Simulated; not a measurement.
At16+, configuration [Xe] 4f14 5d1. Calculated with a radial shooting solver on a logarithmic mesh with Libxc functionals: non-relativistic Kohn-Sham, LDA (Slater exchange, Perdew-Wang correlation), spin-unpolarised, spherical densities, point nucleus; relativity is left out, which matters for an element this heavy.

Unscreened Slater integrals over Kohn-Sham orbitals (hartree). Empty in this configuration: 6s.

integral      value
F0(5d,5d)   0.96144
F2(5d,5d)   0.51648
F4(5d,5d)   0.35614
F0(5d,5p)   0.99955
F2(5d,5p)   0.53604
G1(5d,5p)   0.67839
G3(5d,5p)   0.43274
F0(5d,5s)    1.0157
G2(5d,5s)   0.52529
F0(5d,4f)    1.2040
F2(5d,4f)   0.34437
F4(5d,4f)   0.17162
G1(5d,4f)   0.10250
G3(5d,4f)   0.10748
G5(5d,4f)  0.089758
F0(5d,6s)   0.71220
G2(5d,6s)  0.094627
F0(5p,5p)    1.0443
F2(5p,5p)   0.56829
F0(5p,5s)    1.0634
G1(5p,5s)   0.74130
F0(5p,4f)    1.2862
F2(5p,4f)   0.39773
G2(5p,4f)   0.12214
G4(5p,4f)   0.11297
F0(5p,6s)   0.72537
G1(5p,6s)  0.070909
F0(5s,5s)    1.0840
F0(5s,4f)    1.3250
G3(5s,4f)   0.12789
F0(5s,6s)   0.73097
G0(5s,6s)  0.049812
F0(4f,4f)    2.2535
F2(4f,4f)    1.1545
F4(4f,4f)   0.74345
F6(4f,4f)   0.54069
F0(4f,6s)   0.80927
G3(4f,6s)  0.036249
F0(6s,6s)   0.61304

Derived for the open shells (J is the average intra-shell exchange parameter used in DFT+U). 5d: Racah B = F2/49 - 5 F4/441 = 0.006502 hartree, C = 35 F4/441 = 0.02827 hartree, C/B = 4.35, F4/F2 = 0.690, J = (F2 + F4)/14 = 0.06233 hartree.

Time and hardware: the run behind this took 0.13 s (wall time) on one thread (processor not recorded).
